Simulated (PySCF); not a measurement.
Isomers of C5H10O3Si, one conformer each; single-point electronic energies without zero-point terms and without any empirical dispersion term.

Level: PBE0/pcSseg-1 in PySCF, non-relativistic, each on one gas-phase PBE0-D3(BJ)/def2-SVP geometry that isn't relaxed in the solvent. The solvent is an IEF-PCM continuum (Bondi radii, 1.10 Å for H, scaled by 1.2). Only the electrostatic response of the medium enters.

| isomer | relative energy, gas (kcal/mol) | dipole (D) |
| --- | --- | --- |
| `C=CC[Si]1(O)OCCO1` | 0.0 | 1.79 |
| `CC#C[Si](O)(O)OCC` | 8.2 | 3.65 |
| `C=C[Si]1(OC)OCCO1` | 15.7 | 1.31 |
| `[SiH2](OC(=O)C)OCC=C` | 30.3 | 1.48 |
| `C#C[Si@@H](OC)OCOC` | 73.6 | 1.36 |

How do the relative energies look in cyclohexane (ε = 2.017)?

```json
{"isomer": "`C=CC[Si]1(O)OCCO1`", "relative energy, solvent (kcal/mol)": "0.0", "E(solvent) − E(gas) (kcal/mol)": "-3.3", "dipole in solvent (D)": "1.97"}
{"isomer": "`CC#C[Si](O)(O)OCC`", "relative energy, solvent (kcal/mol)": "7.2", "E(solvent) − E(gas) (kcal/mol)": "-4.2", "dipole in solvent (D)": "4.04"}
{"isomer": "`C=C[Si]1(OC)OCCO1`", "relative energy, solvent (kcal/mol)": "16.4", "E(solvent) − E(gas) (kcal/mol)": "-2.6", "dipole in solvent (D)": "1.45"}
{"isomer": "`[SiH2](OC(=O)C)OCC=C`", "relative energy, solvent (kcal/mol)": "30.9", "E(solvent) − E(gas) (kcal/mol)": "-2.8", "dipole in solvent (D)": "1.59"}
{"isomer": "`C#C[Si@@H](OC)OCOC`", "relative energy, solvent (kcal/mol)": "74.4", "E(solvent) − E(gas) (kcal/mol)": "-2.4", "dipole in solvent (D)": "1.48"}
```

The order is unchanged. Conformers: `[CH2:1]=[CH:2][CH2:3][Si:4]1([OH:5])[O:6][CH2:7][CH2:8][O:9]1` with C1–C2–C3–Si4 -96°, C2–C3–Si4–O5 -173°, C3–Si4–O5–H -173°, C3–Si4–O6–C7 -104°, Si4–O6–C7–C8 -28°, O6–C7–C8–O9 33°, C7–C8–O9–Si4 -24°; `[CH3:1][C:2]#[C:3][Si:4]([OH:5])([OH:6])[O:7][CH2:8][CH3:9]` with C3–Si4–O5–H 52°, C3–Si4–O6–H 65°, C3–Si4–O7–C8 53°, Si4–O7–C8–C9 -165°; `[CH2:1]=[CH:2][Si:3]1([O:4][CH3:5])[O:6][CH2:7][CH2:8][O:9]1` with C1–C2–Si3–O4 -124°, C2–Si3–O4–C5 39°, C2–Si3–O6–C7 -129°, Si3–O6–C7–C8 27°, O6–C7–C8–O9 -32°, C7–C8–O9–Si3 23°; `[CH2:1]=[CH:2][CH2:3][O:4][SiH2:5][O:6][C:7]([CH3:8])=[O:9]` with C1–C2–C3–O4 131°, C2–C3–O4–Si5 167°, C3–O4–Si5–O6 -163°, O4–Si5–O6–C7 -179°, Si5–O6–C7–C8 179°; `[CH:1]#[C:2][Si@@H:3]([O:4][CH3:5])[O:6][CH2:7][O:8][CH3:9]` with C2–Si3–O4–C5 -35°, C2–Si3–O6–C7 -39°, Si3–O6–C7–O8 -51°, O6–C7–O8–C9 -68°. `CC#C[Si](O)(O)OCC` gains most from the continuum, and it has the largest gas-phase dipole. The gains span 1.8 kcal/mol, the gas-phase energies 73.6 kcal/mol.

Timing: 10 timed runs behind this (PBE0/pcSseg-1 NMR shielding; inputs of 19 atoms) took 35 to 50 s of wall time each (median 36 s), on one thread of Arm Neoverse V1 or Arm Neoverse V2. The hosts were shared with other jobs, which can slow a run.
